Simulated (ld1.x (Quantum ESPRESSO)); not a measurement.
## polonium (Po): excitation energies, all-electron against TM

- Element: Po (Z = 84)
- Generator: ld1.x (Quantum ESPRESSO) 7.5
- Type: norm-conserving Troullier–Martins (Kleinman–Bylander form)
- Functional: PBE
- Relativity: scalar-relativistic
- Frozen core: [Xe] 4f14
- Valence charge: 16
- Reference configuration: 5d10 6s2 6p4
- Partial waves: 6p (bound): rc 2.50 bohr; 5d (bound): rc 1.60 bohr; 6s (bound): rc 1.45 bohr
- Local potential: the s channel
- Core correction: none

Energies are relative to the spin-unpolarised reference configuration 5d10 6s2 6p4; without spin polarisation the order of configurations can differ from experiment.

| valence configuration | charge | ΔE all-electron (eV) | error AE − PS (meV) |
| --- | --- | --- | --- |
| 5d10 6s2 6p3 | +1 | 9.209 | -3.1 |
| 5d10 6s2 6p2 | +2 | 26.204 | -6.2 |
| 5d10 6s2 6p1 | +3 | 51.713 | -7.8 |
| 5d9 6s2 6p4 | +1 | 39.724 | -75 |
| 5d10 6s2 6p0 | +4 | 86.311 | -2.6 |
| 5d10 6s1 6p4 | +1 | 21.364 | +0.4 |

Task: What are ΔE and the potential's error for 5d10 6s0 6p6?

Result: ΔE = 23.232 eV all-electron; the error (AE − PS) is -37 meV.

Levels in the configuration 5d10 6s2 6p3:

```
level  all-electron (eV)  pseudo (eV)
   5d            -41.769      -41.709
   6s            -24.982      -24.970
   6p            -12.970      -12.967
```

The calculation behind this took 2.2 s of wall time on one thread (processor not recorded).
